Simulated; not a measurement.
Reactions of C$_{3}$H$_{4}$Te (`C#CC[TeH]`).

Isolated molecules relaxed with PBE0-D4/def2-TZVP; ΔE leaves out vibrations. CBS: MP2 limit from def2 TZ/QZ plus the TZ coupled-cluster correction, frozen cores. This one scheme is used for every species. DFT in def2-TZVPP. def2 core potentials past Kr. For Ge, Se, Te outer-core shells are correlated without core-valence functions, which leaves a few kJ/mol of doubt a bond. Scalar relativity is left out up to krypton. Each species was taken in one conformer, which may not be the lowest.

| reaction | PBE-D4 (kcal/mol) | ωB97M-V (kcal/mol) | r2SCAN-D4 (kcal/mol) | ωB97X-V (kcal/mol) | CCSD(T)/CBS(def2) (kcal/mol) |
| --- | --- | --- | --- | --- | --- |
| `C#CC[TeH]` + `N[SiH3]` → `N[SiH2][TeH]` + `C#CC` | -27.1 | -26.5 | -27.6 | -26.3 | -25.9 |
| `C#CC[TeH]` + `BCl` → `ClB[TeH]` + `C#CC` | -26.7 | -24.8 | -27.0 | -24.7 | -24.9 |
| `C#CC[TeH]` + `BN` → `BNC[TeH]` + acetylene | 11.8 | 11.4 | 12.0 | 11.3 | 10.6 |
| `C#CC[TeH]` + `C[O][GeH3]` → `[GeH3][O]C[TeH]` + `C#CC` | -2.0 | -1.6 | -1.9 | -1.5 | -1.5 |
| `C#CC[TeH]` + `C[SiH2]O` → `O[SiH2]C[TeH]` + `C#CC` | -3.1 | -3.4 | -3.0 | -3.2 | -3.8 |
| `C#CC[TeH]` + `[SiH3][SeH]` → `[SeH][SiH2][TeH]` + `C#CC` | -25.3 | -24.9 | -25.6 | -24.7 | -24.6 |

Largest T1 diagnostic: 0.014, for `ClB[TeH]`.

Wall times of runs on species here (4 to 10 atoms): PBE-D4/def2-TZVPP single point (15 runs), 0.4 to 4.2 s each; PBE0-D4/def2-TZVP vibrational analysis (12 runs), 3.1 s to 2.1 min each. They ran on 2 to 4 threads of various Arm Neoverse and Intel Xeon processors (where recorded). Some hosts were shared, so the times are rough. The program was a development build.
